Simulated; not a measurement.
Program: an electronic-structure code. Geometries: PBE0-D4/def2-TZVP. ΔE: electronic, gas phase. CCSD(T)/CBS is the MP2 limit (def2-TZVPP, def2-QZVPP) plus CCSD(T) − MP2 in def2-TZVPP, frozen cores. DFT in def2-TZVPP. def2 core potentials past Kr. For Ge, Te outer-core shells are correlated without core-valence functions, which leaves a few kJ/mol of doubt a bond. Scalar relativity is left out up to krypton. One conformer a species, not always the lowest.

Reaction (cleavage of the Si–Ge bond): `C[SiH2][GeH2][SH]` + `OB(O)[TeH]` → `C[SiH2][Te]B(O)O` + `[SH][GeH3]`

`C[SiH2][GeH2][SH]`:

```xyz
12

C    -1.318    1.007   -0.856
Si    0.444    0.381   -0.913
Ge    0.713   -1.397    0.647
S     0.125   -0.629    2.667
H    -2.014    0.233   -1.189
H    -1.443    1.880   -1.499
H    -1.585    1.286    0.166
H     1.401    1.453   -0.516
H     0.814   -0.082   -2.280
H    -0.270   -2.559    0.415
H     2.142   -1.972    0.711
H     0.991    0.398    2.647
```

`OB(O)[TeH]`:

Z-matrix (Å, degrees):
```
B
O 1 1.354
Te 1 2.206 2 120.4
O 1 1.352 2 116.8 3 -180.0
H 2 0.957 1 115.7 3 0.0
H 3 1.657 1 93.3 2 -179.8
H 4 0.957 1 114.6 2 180.0
```

`C[SiH2][Te]B(O)O`:

Z-matrix (Å, degrees):
```
C
Si 1 1.870
H 1 1.092 2 111.0
H 1 1.093 2 110.0 3 -119.7
H 1 1.092 2 111.0 3 120.6
Te 2 2.503 1 107.5 3 -60.3
H 2 1.485 1 110.8 3 59.1
H 2 1.485 1 110.8 3 -179.6
B 6 2.186 2 93.1 1 -179.9
O 9 1.355 6 118.4 2 -0.1
O 9 1.361 6 122.4 2 179.9
H 10 0.964 9 112.2 6 180.0
H 11 0.958 9 114.9 6 -0.0
```

`[SH][GeH3]`:

Cartesian coordinates in Å:
```
S -1.413 -0.172 0.969
Ge 0.528 0.163 -0.064
H -2.006 -0.735 -0.097
H 0.337 1.085 -1.279
H 1.134 -1.175 -0.515
H 1.420 0.833 0.987
```

| species | ωB97X-V energy (Eh) |
| --- | --- |
| `C[SiH2][GeH2][SH]` | -2807.37370 |
| `OB(O)[TeH]` | -445.24795 |
| `C[SiH2][Te]B(O)O` | -775.26562 |
| `[SH][GeH3]` | -2477.37474 |

**Question.** Work out ΔE.

**Answer.** ΔE = (-775.26562) + (-2477.37474) − (-2807.37370) − (-445.24795) = -0.01871 Eh = -0.51 eV. CCSD(T)/CBS gives -0.53 eV.

Largest T1 diagnostic among the species: 0.012.

From PBE to PBE0 (25 % exact exchange), in def2-TZVPP and without D4, ΔE moves by −0.06 eV.

Wall-clock times of runs on species here (6 to 13 atoms): PBE0-D4/def2-TZVPP single point (4 runs), 1.6 to 5.5 s each on 2 to 4 threads, plus one NVIDIA H100 GPU for one of the runs; MP2/def2-QZVPP single point (4 runs), 4.7 to 37 s each on 2 to 4 threads, plus one NVIDIA H100 GPU for one of the runs; PBE0-D4/def2-TZVP relaxation (4 runs), 8.5 to 52 s each on 2 to 4 threads, plus one NVIDIA H100 GPU for one of the runs; PBE0-D4/def2-TZVP vibrational analysis (2 runs), 33 to 92 s each on 2 threads. They ran on AMD EPYC 7R13 or Arm Neoverse V1 (where recorded). Some hosts and some GPUs were shared with other jobs. The program was a development build.
